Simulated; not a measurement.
Values are calculated unless marked as measured or tabulated.
Excited configurations of Lr II: one electron is placed in a higher orbital outside [Rn] 5f14 7s1. The ground configuration is [Rn] 5f14 7s2. Code: a radial shooting solver on a logarithmic mesh with Libxc functionals. Model: scalar-relativistic Kohn-Sham, PBEsol, spin-polarised, spherical densities, finite nucleus; open shells are filled with parallel spins first (spin-orbit coupling, left out, can overturn this in heavy ions); Fermi nuclear charge, rms radius 5.95 fm (estimated from 0.836 A^(1/3) + 0.57 fm). Excitation = E - E(ground); binding = E(ion) - E, where the ion is the core of charge +2; n* = 2/sqrt(2 binding) in atomic units, and the quantum defect is n - n*.

| outer orbital | excitation (eV) | binding (eV) | quantum defect | eigenvalue (eV) |
|---|---|---|---|---|
| 6d | 2.761 | 11.780 | 3.851 | -7.898 |
| 6f | 10.843 | 3.698 | 2.164 | -2.607 |
| 7p | 4.976 | 9.565 | 4.615 | -7.290 |
| 7d | 9.551 | 4.990 | 3.697 | -3.778 |
| 7f | 12.005 | 2.536 | 2.367 | -1.906 |

The Delta-SCF ionisation energy is 14.541 eV (NIST Atomic Spectra Database: 14.54 eV, theoretical). Self-interaction in the functional shifts the binding energies and quantum defects, so they are the method's values and not measured ones.

Timing: 7 timed runs behind this took 0.39 to 0.48 s of wall time each (median 0.44 s), on one thread (processor not recorded).
